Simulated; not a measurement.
The geometry has D6h symmetry (within 0.05 Å) and had no frequency check at the DFT level, so a distortion to lower symmetry isn't ruled out.

Species: C12H12 with the pieces (SMILES) C12C3C4C1C1C4C4C5C3C2C5C14 (charge 0, multiplicity 1).

The numbers are results of PBE0-D3(BJ)/def2-SVP, not measurements. No frequencies were computed at this level.

Input:
```yaml
crystal:
  periodic: [false, false, false]
  atoms:
    - { symbol: C, position_ang: [1.538298, 0.000606, 0.769695] }
    - { symbol: C, position_ang: [0.768502, 1.33131, 0.772167] }
    - { symbol: C, position_ang: [-0.768749, 1.329741, 0.774427] }
    - { symbol: C, position_ang: [-1.536134, -0.002365, 0.774076] }
    - { symbol: C, position_ang: [-0.766285, -1.33298, 0.771412] }
    - { symbol: C, position_ang: [0.771027, -1.331534, 0.769211] }
    - { symbol: H, position_ang: [2.460845, 0.000944, 1.346207] }
    - { symbol: H, position_ang: [1.229449, 2.129404, 1.350115] }
    - { symbol: H, position_ang: [-1.229526, 2.126927, 1.353757] }
    - { symbol: H, position_ang: [-2.457037, -0.003889, 1.353207] }
    - { symbol: H, position_ang: [-1.225503, -2.132383, 1.348938] }
    - { symbol: H, position_ang: [1.233423, -2.130087, 1.345387] }
    - { symbol: C, position_ang: [1.536208, 0.002386, -0.773996] }
    - { symbol: C, position_ang: [0.766265, 1.332954, -0.771499] }
    - { symbol: C, position_ang: [-0.771059, 1.331428, -0.76925] }
    - { symbol: C, position_ang: [-1.538412, -0.000669, -0.769608] }
    - { symbol: C, position_ang: [-0.768426, -1.33126, -0.77226] }
    - { symbol: C, position_ang: [0.768846, -1.329747, -0.774464] }
    - { symbol: H, position_ang: [2.457153, 0.003872, -1.353067] }
    - { symbol: H, position_ang: [1.22554, 2.132352, -1.349022] }
    - { symbol: H, position_ang: [-1.233548, 2.129908, -1.345459] }
    - { symbol: H, position_ang: [-2.461025, -0.000924, -1.346031] }
    - { symbol: H, position_ang: [-1.229399, -2.129318, -1.350255] }
    - { symbol: H, position_ang: [1.229749, -2.126877, -1.35379] }
basis:
  gaussian: { orbitals: def2-svp }
hamiltonian:
  xc: pbe0
  dispersion: d3bj
relax:
  max_steps: 150
```

Output:

```
Functional definition: PBE0
2712 factors; integrals over basis functions are off by at most 2.2e-4 eV
mean field evaluation 1: about -12599.9240 eV, gradient 6.6e1 eV
mean field evaluation 2: about -12589.4440 eV, gradient 9.9e1 eV
mean field evaluation 4: about -12611.0434 eV, gradient 1.1e0 eV
mean field evaluation 8: about -12611.1249 eV, gradient 5.0e-3 eV
mean field -12611.12486325 eV, -463.4502905969 hartree, gradient 3.4e-5 eV, S^2 0.000000; 0 other end points of the search recorded, 0 dependent functions left out
reference -12611.12489376 eV, -463.4502917184 hartree; 42, 42 occupied and 186, 186 virtual orbitals, 2712 factors
relax step   1: F+E_penalty+E_count = -12611.86626786 eV  Δ(F+E_penalty+E_count) = +0.000e0 eV  max|allowed force component| = 3.545e-1 eV/Å  Δτ_max = 0.0000 Å  (23 SCF iters, accepted)
these checks for a lower state are left out or cut short: starts, cluster_reference, orbital_swaps, neighbouring_geometries, increment
2712 factors; integrals over basis functions are off by at most 2.3e-4 eV
mean field evaluation 16: about -12611.1839 eV, gradient 1.7e-1 eV
mean field -12611.18395283 eV, -463.4524620991 hartree, gradient 1.1e-5 eV, S^2 0.000000; 0 other end points of the search recorded, 0 dependent functions left out
reference -12611.18398368 eV, -463.4524632326 hartree; 42, 42 occupied and 186, 186 virtual orbitals, 2712 factors
relax step   2: F+E_penalty+E_count = -12611.92106985 eV  Δ(F+E_penalty+E_count) = -5.480e-2 eV  max|allowed force component| = 9.514e-2 eV/Å  Δτ_max = 0.0188 Å  (29 SCF iters, accepted)
these checks for a lower state are left out or cut short: starts, cluster_reference, orbital_swaps, neighbouring_geometries, increment
2712 factors; integrals over basis functions are off by at most 2.4e-4 eV
mean field -12611.19283990 eV, -463.4527886927 hartree, gradient 1.1e-5 eV, S^2 0.000000; 0 other end points of the search recorded, 0 dependent functions left out
reference -12611.19287091 eV, -463.4527898326 hartree; 42, 42 occupied and 186, 186 virtual orbitals, 2712 factors
relax step   3: F+E_penalty+E_count = -12611.92777837 eV  Δ(F+E_penalty+E_count) = -6.709e-3 eV  max|allowed force component| = 3.136e-3 eV/Å  Δτ_max = 0.0080 Å  (29 SCF iters, accepted)
2712 factors; integrals over basis functions are off by at most 2.4e-4 eV
mean field evaluation 32: about -12610.9936 eV, gradient 8.0e0 eV
mean field -12611.19283990 eV, -463.4527886927 hartree, gradient 1.1e-5 eV, S^2 0.000000; 1 other end points of the search recorded, 0 dependent functions left out
reference -12611.19287091 eV, -463.4527898326 hartree; 42, 42 occupied and 186, 186 virtual orbitals, 2712 factors
Total energy: -12611.92780939 eV, -463.4797983233 hartree
Atom 0 at     1.549414     0.000612     0.775304 Å, force     0.003136     0.000428     0.002129 eV/Å
Atom 1 at     0.773984     1.340811     0.777895 Å, force     0.001108     0.002185     0.002543 eV/Å
Atom 2 at    -0.774306     1.339301     0.780128 Å, force    -0.001770     0.002450     0.002222 eV/Å
Atom 3 at    -1.547183    -0.002373     0.779734 Å, force    -0.002672    -0.000135     0.002351 eV/Å
Atom 4 at    -0.771736    -1.342549     0.777118 Å, force    -0.000988    -0.002800     0.002312 eV/Å
Atom 5 at     0.776566    -1.341069     0.774892 Å, force     0.001244    -0.002191     0.002475 eV/Å
Atom 6 at     2.487432     0.000889     1.347685 Å, force    -0.000149    -0.000057     0.000962 eV/Å
Atom 7 at     1.242655     2.152252     1.351845 Å, force    -0.000146    -0.000273     0.000941 eV/Å
Atom 8 at    -1.242884     2.149832     1.355432 Å, force     0.000047    -0.000178     0.000939 eV/Å
Atom 9 at    -2.483565    -0.003912     1.354790 Å, force     0.000272    -0.000020     0.000970 eV/Å
Atom 10 at    -1.238738    -2.155277     1.350603 Å, force     0.000042     0.000204     0.000934 eV/Å
Atom 11 at     1.246774    -2.152902     1.347026 Å, force    -0.000033     0.000299     0.000953 eV/Å
Atom 12 at     1.547202     0.002380    -0.779734 Å, force     0.002684    -0.000483    -0.002360 eV/Å
Atom 13 at     0.771736     1.342544    -0.777132 Å, force     0.001458     0.002457    -0.002335 eV/Å
Atom 14 at    -0.776565     1.341030    -0.774905 Å, force    -0.001089     0.002552    -0.002361 eV/Å
Atom 15 at    -1.549415    -0.000652    -0.775300 Å, force    -0.002714     0.000205    -0.002345 eV/Å
Atom 16 at    -0.773943    -1.340825    -0.777913 Å, force    -0.001777    -0.002241    -0.002351 eV/Å
Atom 17 at     0.774347    -1.339310    -0.780137 Å, force     0.001378    -0.002432    -0.002306 eV/Å
Atom 18 at     2.483585     0.003921    -1.354790 Å, force    -0.000232     0.000051    -0.000916 eV/Å
Atom 19 at     1.238732     2.155276    -1.350617 Å, force    -0.000085    -0.000228    -0.000971 eV/Å
Atom 20 at    -1.246797     2.152844    -1.347044 Å, force     0.000098    -0.000182    -0.000939 eV/Å
Atom 21 at    -2.487440    -0.000931    -1.347674 Å, force     0.000240     0.000025    -0.000941 eV/Å
Atom 22 at    -1.242604    -2.152266    -1.351867 Å, force     0.000121     0.000191    -0.000954 eV/Å
Atom 23 at     1.242951    -2.149827    -1.355441 Å, force    -0.000171     0.000174    -0.000954 eV/Å
Dipole moment:    -0.000000    -0.000000    -0.000000 e Å
```

Cost: roughly 3.0 core-minutes.
